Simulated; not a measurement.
## Cost against result

Saddle point of CH$_{5}$AlF$_{2}$S, singlet (AlHSF₂ ([F][Al]([F])[SH]) + CH₄ → CH₃AlF₂ ([CH3][Al]([F])[F]) + H₂S (still joined by a long Al–S bond); bonds formed: Al1–C6, S2–H5; bonds broken: H5–C6; bonds weakened to dative contacts: Al1–S2), PBE0-D4/def2-TZVP structure:

```xyz
10
angstrom
Al 0.0018 -0.8877 -0.5475
S 2.1172 0.0987 -0.2498
F -0.5315 -0.6155 -2.0838
F -0.0202 -2.4015 0.1000
H 0.7193 0.4934 0.4153
C -0.8086 0.4739 0.7527
H 1.8818 0.9393 -1.2731
H -1.7732 -0.0498 0.6302
H -0.6016 0.4477 1.8239
H -0.9849 1.5015 0.4321
```

Barriers are electronic and count from the start structure reached by relaxing down the imaginary mode.

Basis: as named in each row; cores frozen in the correlated methods. B3LYP uses VWN-RPA correlation. Extrapolation: Hartree–Fock as exp(−7.88 √X), correlation as X^−2.97.

Times are rough, for one single point on 4 threads of a shared host (Arm Neoverse V1).

The estimate by CCSD(T) at an estimated basis limit (MP2 extrapolated from triple and quadruple zeta, plus CCSD(T) − MP2 in triple zeta) is 37.57 kcal/mol.

```json
{"method": "HF", "basis": "STO-3G", "time (s)": "under 1", "barrier (kcal/mol)": "59.92", "method less estimate": "22.35"}
{"method": "PBE-D4", "basis": "STO-3G", "time (s)": "under 1", "barrier (kcal/mol)": "30.96", "method less estimate": "-6.61"}
{"method": "SPW92", "basis": "def2-SVP", "time (s)": "under 1", "barrier (kcal/mol)": "23.24", "method less estimate": "-14.34"}
{"method": "B3LYP-D4", "basis": "6-31G", "time (s)": "under 1", "barrier (kcal/mol)": "40.41", "method less estimate": "2.84"}
{"method": "PBE-D4", "basis": "def2-SVP", "time (s)": "under 1", "barrier (kcal/mol)": "28.83", "method less estimate": "-8.75"}
{"method": "PBE0-D4", "basis": "def2-SVP", "time (s)": "1", "barrier (kcal/mol)": "32.53", "method less estimate": "-5.04"}
{"method": "SPW92", "basis": "def2-TZVPP", "time (s)": "1", "barrier (kcal/mol)": "24.07", "method less estimate": "-13.51"}
{"method": "PBE-D4", "basis": "def2-TZVPP", "time (s)": "2", "barrier (kcal/mol)": "29.47", "method less estimate": "-8.10"}
{"method": "BLYP-D4", "basis": "def2-TZVPP", "time (s)": "2", "barrier (kcal/mol)": "33.38", "method less estimate": "-4.19"}
{"method": "BHLYP-D4", "basis": "def2-TZVPP", "time (s)": "2", "barrier (kcal/mol)": "40.37", "method less estimate": "2.80"}
{"method": "B3LYP-D4", "basis": "def2-TZVPP", "time (s)": "3", "barrier (kcal/mol)": "35.87", "method less estimate": "-1.71"}
{"method": "PBE0-D4", "basis": "def2-TZVPP", "time (s)": "3", "barrier (kcal/mol)": "32.86", "method less estimate": "-4.71"}
{"method": "CAM-B3LYP-D4", "basis": "def2-TZVPP", "time (s)": "3", "barrier (kcal/mol)": "37.20", "method less estimate": "-0.38"}
{"method": "CCSD(T)", "basis": "def2-SVP", "time (s)": "4", "barrier (kcal/mol)": "39.99", "method less estimate": "2.41"}
{"method": "r2SCAN-D4", "basis": "def2-TZVPP", "time (s)": "4", "barrier (kcal/mol)": "31.65", "method less estimate": "-5.92"}
{"method": "wB97M-V", "basis": "def2-SVP", "time (s)": "5", "barrier (kcal/mol)": "36.16", "method less estimate": "-1.42"}
{"method": "r2SCAN0-D4", "basis": "def2-TZVPP", "time (s)": "5", "barrier (kcal/mol)": "34.34", "method less estimate": "-3.23"}
{"method": "RPA on PBE", "basis": "def2-TZVPP", "time (s)": "5", "barrier (kcal/mol)": "37.22", "method less estimate": "-0.36"}
{"method": "B2PLYP", "basis": "def2-TZVPP", "time (s)": "6", "barrier (kcal/mol)": "37.35", "method less estimate": "-0.23"}
{"method": "PBE-QIDH", "basis": "def2-TZVPP", "time (s)": "6", "barrier (kcal/mol)": "35.97", "method less estimate": "-1.60"}
{"method": "wB97X-V", "basis": "def2-TZVPP", "time (s)": "8", "barrier (kcal/mol)": "37.50", "method less estimate": "-0.07"}
{"method": "B97M-V", "basis": "def2-TZVPP", "time (s)": "8", "barrier (kcal/mol)": "35.54", "method less estimate": "-2.04"}
{"method": "wB97M-V", "basis": "def2-TZVPP", "time (s)": "8", "barrier (kcal/mol)": "37.32", "method less estimate": "-0.25"}
{"method": "MP2", "basis": "def2-QZVPP", "time (s)": "19", "barrier (kcal/mol)": "36.48", "method less estimate": "-1.09"}
{"method": "CCSD(T)", "basis": "def2-TZVPP", "time (s)": "140", "barrier (kcal/mol)": "37.99", "method less estimate": "0.42"}
```

All methods are single points on the PBE0-D4 structures.

The T1 diagnostic stays at or below 0.012.

Labels in which every atom is bracketed show which atoms are joined, not bond orders.
